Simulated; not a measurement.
Results of a calculation; reference values are marked as such.
Q: Pa I, 91 electrons, occupied as [Hg] 5f3 6p5 6d1 7s2 (not the ground configuration). Level of theory: Dirac Kohn-Sham, exchange-only B88, spin-unpolarised, spherical densities, point nucleus; open shells fill j = l - 1/2 first (a radial shooting solver on a logarithmic mesh with Libxc functionals).

Spin-orbit splittings of the eigenvalues, e(l+1/2) - e(l-1/2), with zeta = 2 splitting/(2l+1) and mean radii in bohr:

shell  occ.  splitting (eV)  zeta (eV)  <r> j=l-1/2  <r> j=l+1/2
2p        6            3629       2419      0.04659      0.05669
3p        6           833.6      555.8       0.1406       0.1588
3d       10           170.0      68.01       0.1370       0.1424
4p        6           216.1      144.1       0.3242       0.3606
4d       10           39.83      15.93       0.3579       0.3689
4f       14           10.26      2.933       0.3597       0.3652
5p        6               ?          ?       0.7120       0.7919
5d       10           7.365      2.946       0.8940       0.9229
5f        3          0.6329     0.1808        1.706        1.826
6p        5           7.964      5.309        1.711        1.957
6d        1          0.4191     0.1676        3.365        3.626

Estimate the 5p splitting.

A: 50.24 eV (zeta = 33.49 eV).

The run behind this took 0.18 s of wall time on one thread (processor not recorded).
